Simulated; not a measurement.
Computed with an electronic-structure code on PBE0-D4/def2-TZVP structures; ΔE is electronic, products minus reactants. CCSD(T)/CBS is the MP2 limit (def2-TZVPP, def2-QZVPP) plus CCSD(T) − MP2 in def2-TZVPP, frozen cores. Functionals use def2-TZVPP. B3LYP here is the variant with VWN-RPA as its local correlation; programs differ in this. Each species was taken in one conformer, which may not be the lowest.

`BCB(C)Cl` + `CC(=N)F` → `BC(C)=N` + `CB(Cl)CF`  (formal exchange of groups at a B–C bond)

`BCB(C)Cl`:

Z-matrix (Å, degrees):
```
C
B 1 1.564
B 1 1.552 2 106.6
H 1 1.099 2 104.8 3 113.6
H 1 1.090 2 112.2 3 -124.8
Cl 2 1.769 1 118.0 3 100.5
C 2 1.557 1 124.0 3 -79.6
H 3 1.196 1 121.3 2 -108.7
H 3 1.198 1 120.0 2 69.3
H 7 1.092 2 113.1 1 15.1
H 7 1.098 2 107.9 1 -103.7
H 7 1.092 2 112.5 1 139.8
```

`CC(=N)F`:

Z-matrix (Å, degrees):
```
C
C 1 1.488
H 1 1.088 2 111.2
H 1 1.092 2 109.7 3 121.2
H 1 1.092 2 109.7 3 -121.2
N 2 1.247 1 132.0 3 -0.1
F 2 1.341 1 110.6 3 179.9
H 6 1.015 2 110.7 1 -0.0
```

`BC(C)=N`:

```xyz
10

B     0.525    1.238   -0.509
C    -0.296    0.004   -0.054
C     0.219   -1.121    0.777
N    -1.446   -0.100   -0.608
H     0.065    2.335   -0.381
H     1.555    1.086   -1.099
H     0.445   -0.771    1.789
H    -0.517   -1.924    0.830
H     1.155   -1.504    0.360
H    -1.705    0.758   -1.105
```

`CB(Cl)CF`:

Z-matrix (Å, degrees):
```
C
B 1 1.548
H 1 1.089 2 114.6
H 1 1.097 2 108.5 3 121.9
H 1 1.095 2 109.9 3 -124.2
Cl 2 1.761 1 121.8 3 -5.4
C 2 1.568 1 123.3 3 175.1
F 7 1.388 2 112.9 1 -0.3
H 7 1.098 2 110.5 1 121.1
H 7 1.098 2 110.4 1 -121.6
```

Q: Is it downhill or uphill in electronic energy at CCSD(T)/CBS, and by how much? (An estimate is asked.)

A: the program gave: Uphill: ΔE = +89.4 kJ/mol.

Q: What do these levels give: PBE-D4, r2SCAN-D4, PBE0-D4, B3LYP-D4, ωB97M-V, PBE, PBE0, MP2/def2-TZVPP, CCSD/def2-TZVPP, MP2/def2-QZVPP, HF/CBS(def2), MP2/CBS(def2)? (Estimate.)

A: The calculation gave: PBE-D4 89.4, r2SCAN-D4 96.5, PBE0-D4 95.4, B3LYP-D4 86.2, ωB97M-V 95.8, PBE 88.4, PBE0 94.5, MP2/def2-TZVPP 97.9, CCSD/def2-TZVPP 90.8, MP2/def2-QZVPP 97.1, HF/CBS(def2) 89.3, MP2/CBS(def2) 96.4 kJ/mol.

Largest T1 diagnostic among the species: 0.015.

From PBE to PBE0 (25 % exact exchange), in def2-TZVPP and without D4, ΔE moves by +6.1 kJ/mol.

Wall times of runs on species here (8 to 12 atoms): PBE-D4/def2-TZVPP single point (4 runs), 1.6 to 3 s each; B3LYP-D4/def2-TZVPP single point (4 runs), 2.9 to 5.5 s each; B97M-V/def2-TZVPP single point (3 runs), 5.5 to 11 s each; wB97M-V/def2-TZVPP single point (4 runs), 7 to 15 s each; PBE0-D4/def2-TZVP relaxation (4 runs), 20 to 83 s each; PBE0-D4/def2-TZVP vibrational analysis (3 runs), 87 s to 2.3 min each. They ran on 2 to 4 threads of Arm Neoverse V1 or Intel Xeon Platinum 8488C. The hosts were shared, and the program was a development build.
